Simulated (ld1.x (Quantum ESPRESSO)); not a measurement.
# Logarithmic derivatives: ruthenium, ultrasoft

ld1.x (Quantum ESPRESSO) 7.5 input, shortened:

```
&input
   title='Ru', zed=44., rel=2, dft='PW91', iswitch=3,
   config='[Kr] 4d5 5s0 5p0', rel_dist='average'
 /
 &inputp
   pseudotype=3, tm=.true., lloc=-1, rcloc=1.30,
   nlcc=.true.,
   which_augfun='PSQ', rmatch_augfun_nc=.true.
 /
6
5S  1  0   0.00   0.00  1.95  2.72  0.0
5S  1  0   0.00  -1.40  1.95  2.72  0.0
4P  2  1   6.00   0.00  1.45  1.70  0.0
5P  3  1   0.00   0.00  1.45  1.70  0.0
4D  3  2   5.00   0.00  2.05  2.25  0.0
4D  3  2   0.00   0.30  2.05  2.25  0.0
 &test
   configts(1)='4p6 4d5 5s0 5p0'
 /
```

Open shells are filled in proportion to 2j + 1 (rel_dist='average').

The phase is arctan(r·u′/u) with u = r·R(r), unwrapped; energies in Ry, scanned from -8 to 5 Ry. A pole is an energy at which the radial function vanishes at the test radius. The pseudo phase is shifted by a multiple of π to meet the all-electron one at the reference energy, and phase errors are pseudo minus all-electron; the curves can meet again beyond the range given. Levels narrower than the energy grid can be missing from the lists of poles.

```
channel  radius (bohr)  reference energy (Ry)  poles, all-electron  poles, pseudo  unbroken range about the reference energy with phases within 0.05 rad  phase error 1 Ry above the reference energy (rad)
      s           2.96                  -2.12                -0.98    -0.98, 3.12                                                              below 1.2                                             -0.000
   p1/2           2.96                  -1.66         -6.08, -0.04   -6.08, -0.04                                                        the whole range                                             +0.000
   d3/2           2.96                  -2.77          -2.66, 1.96    -2.66, 1.91                                                              below 3.4                                             -0.001
   d5/2           2.96                  -2.74          -2.62, 1.99    -2.62, 1.94                                                              below 3.4                                             -0.001
```

Note: ghost state, extra bound levels that the all-electron valence spectrum of the same l lacks: s at -2234.4 eV (p1/2, p3/2 not tested). A true bound ghost makes a file unfit for plane-wave use. Its overlap operator is not positive definite in a basis up to 400 Ry (lowest eigenvalue p1/2 -0.05, p3/2 -0.02), so the file is unfit for use: the generalised eigenproblem breaks down once the basis is large enough, and its test numbers describe a broken file.

Phases in the p1/2 channel:

| E (Ry) | all-electron | pseudo |
| --- | --- | --- |
| -8.00 | 1.429 | 1.429 |
| -7.52 | 1.423 | 1.423 |
| -7.04 | 1.414 | 1.414 |
| -6.56 | 1.402 | 1.402 |
| -6.08 | -1.665 | -1.665 |
| -5.60 | -1.748 | -1.748 |
| -5.12 | -1.765 | -1.765 |
| -4.64 | -1.785 | -1.785 |
| -4.16 | -1.811 | -1.811 |
| -3.68 | -1.848 | -1.848 |
| -3.20 | -1.906 | -1.906 |
| -2.72 | -2.015 | -2.015 |
| -2.24 | -2.293 | -2.293 |
| -1.76 | -3.319 | -3.319 |
| -1.28 | -4.291 | -4.291 |
| -0.80 | -4.557 | -4.557 |
| -0.32 | -4.670 | -4.670 |
| 0.16 | -4.739 | -4.739 |
| 0.64 | -4.793 | -4.793 |
| 1.12 | -4.848 | -4.847 |
| 1.60 | -4.915 | -4.915 |
| 2.08 | -5.022 | -5.021 |
| 2.56 | -5.258 | -5.253 |
| 3.04 | -6.061 | -6.033 |
| 3.52 | -7.187 | -7.170 |
| 4.00 | -7.530 | -7.523 |
| 4.48 | -7.659 | -7.655 |
| 4.96 | -7.728 | -7.724 |

Time and hardware: the calculation behind this needed 2.2 s of wall time on one thread (processor not recorded).
